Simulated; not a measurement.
Start from `C[O][SnH]([Cl])[Cl]` and change one atom or group to get `C[O][SnH]([Cl])[S]C`.

PBE0-D4/def2-TZVP geometries, multiplicity 1. Each molecule was computed in one conformer, which needn't be the lowest.

Elements past krypton have def2 core potentials.

```csv
property,`C[O][SnH]([Cl])[Cl]`
HOMO–LUMO gap (PBE/def2-TZVPP) / eV,4.12
HOMO–LUMO gap (ωB97M-V/def2-TZVPP) / eV,11.07
HOMO energy (B3LYP/def2-TZVPP) / eV,-8.14
HOMO–LUMO gap (PBE0/def2-TZVPP) / eV,6.64
LUMO energy (ωB97M-V/def2-TZVPP) / eV,0.28
HOMO energy (PBE0/def2-TZVPP) / eV,-8.39
```

Task: What does the change do to each property? (An estimate is asked.)

Result: the program gave:
```json
{"property": "HOMO–LUMO gap (PBE/def2-TZVPP) / eV", "`C[O][SnH]([Cl])[S]C`": "3.81", "shift": "-0.31"}
{"property": "HOMO–LUMO gap (ωB97M-V/def2-TZVPP) / eV", "`C[O][SnH]([Cl])[S]C`": "10.09", "shift": "-0.98"}
{"property": "HOMO energy (B3LYP/def2-TZVPP) / eV", "`C[O][SnH]([Cl])[S]C`": "-7.05", "shift": "1.09"}
{"property": "HOMO–LUMO gap (PBE0/def2-TZVPP) / eV", "`C[O][SnH]([Cl])[S]C`": "5.96", "shift": "-0.68"}
{"property": "LUMO energy (ωB97M-V/def2-TZVPP) / eV", "`C[O][SnH]([Cl])[S]C`": "0.59", "shift": "0.31"}
{"property": "HOMO energy (PBE0/def2-TZVPP) / eV", "`C[O][SnH]([Cl])[S]C`": "-7.29", "shift": "1.10"}
```

With PBE0 the HOMO rises by 1.10 eV and the LUMO rises by 0.42 eV, so the gap narrows by about 0.68 eV. PBE moves the HOMO by 0.76 eV and ωB97M-V by 1.29 eV.

B3LYP here is the variant with VWN-RPA as its local correlation; programs differ in this.

Positive LUMOs are unbound, so they and the gaps depend on the basis.

Wall-clock times of runs on species here (9 to 13 atoms): PBE0-D4/def2-TZVPP single point (2 runs), 3 to 4.2 s each on 2 to 4 threads, plus one NVIDIA H100 GPU for one of the runs; PBE0-D4/def2-TZVP vibrational analysis, 3.1 min on 4 threads. They ran on AMD EPYC 7R13 or Arm Neoverse V1. The hosts and some GPUs were shared, so the times are rough. The program was a development build.
